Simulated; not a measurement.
B(OEt)3 (C₆H₁₅BO₃). Total charge 0; triplet. Geometry PBE-D4/def2-SVP, that of the neutral singlet; atoms count from 1.

| atom | x (Å) | y (Å) | z (Å) |
| --- | --- | --- | --- |
| B1 | -0.574 | 0.202 | 0.448 |
| O2 | 0.574 | -0.522 | 0.174 |
| C3 | 0.800 | -1.379 | -0.935 |
| C4 | -0.199 | -2.528 | -0.995 |
| H5 | 0.797 | -0.807 | -1.892 |
| H6 | 1.830 | -1.778 | -0.816 |
| H7 | 0.036 | -3.209 | -1.839 |
| H8 | -0.172 | -3.118 | -0.056 |
| H9 | -1.234 | -2.155 | -1.132 |
| O10 | -1.547 | 0.603 | -0.439 |
| C11 | -1.394 | 0.795 | -1.835 |
| C12 | -0.335 | 1.839 | -2.171 |
| H13 | -1.171 | -0.167 | -2.354 |
| H14 | -2.384 | 1.127 | -2.215 |
| H15 | -0.281 | 2.004 | -3.267 |
| H16 | -0.575 | 2.807 | -1.685 |
| H17 | 0.670 | 1.524 | -1.821 |
| O18 | -0.797 | 0.575 | 1.751 |
| C19 | 0.057 | 0.137 | 2.803 |
| C20 | 1.282 | 1.031 | 2.949 |
| H21 | -0.552 | 0.159 | 3.733 |
| H22 | 0.375 | -0.916 | 2.630 |
| H23 | 1.891 | 0.718 | 3.823 |
| H24 | 1.920 | 0.969 | 2.044 |
| H25 | 0.981 | 2.089 | 3.096 |

At PBE0-D4/def2-TZVP a singlet of charge 0 lies 7.63 eV below the triplet at the same geometry.

Q: Estimate the Mulliken populations from the PBE0/def2-TZVP orbitals of the program.

A: 
```tsv
atom	charge (e)	spin (α − β)
B1	-0.24	0.79
O2	-0.20	0.16
C3	-0.02	-0.06
C4	-0.26	-0.06
H5	0.10	0.02
H6	0.08	0.05
H7	0.09	0.03
H8	0.06	0.08
H9	0.09	0.05
O10	-0.14	0.24
C11	-0.07	0.01
C12	-0.38	0.03
H13	0.10	0.06
H14	0.13	0.00
H15	0.13	0.00
H16	0.14	0.00
H17	0.14	0.00
O18	-0.04	0.48
C19	0.15	-0.18
C20	-0.38	0.05
H21	0.11	0.04
H22	-0.01	0.19
H23	0.13	0.02
H24	0.15	0.01
H25	0.13	0.00
```
Mulliken values and Mayer orders depend strongly on the basis.

Q: Where does the spin sit?

A: Summed by element: B 0.79, O 0.88, C -0.22, H 0.54, of 2 unpaired in all. Largest on single atoms: B1 0.79, O18 0.48, O10 0.24.

Q: And the Mayer bond orders between bonded heavy atoms (over 0.3)?

A: B1–O2 1.00 (1.38 Å); B1–O10 1.05 (1.38 Å); B1–O18 1.02 (1.37 Å); O2–C3 0.97 (1.42 Å); C3–C4 1.03 (1.52 Å); O10–C11 0.97 (1.42 Å); C11–C12 0.99 (1.52 Å); O18–C19 0.95 (1.42 Å); C19–C20 0.98 (1.52 Å).
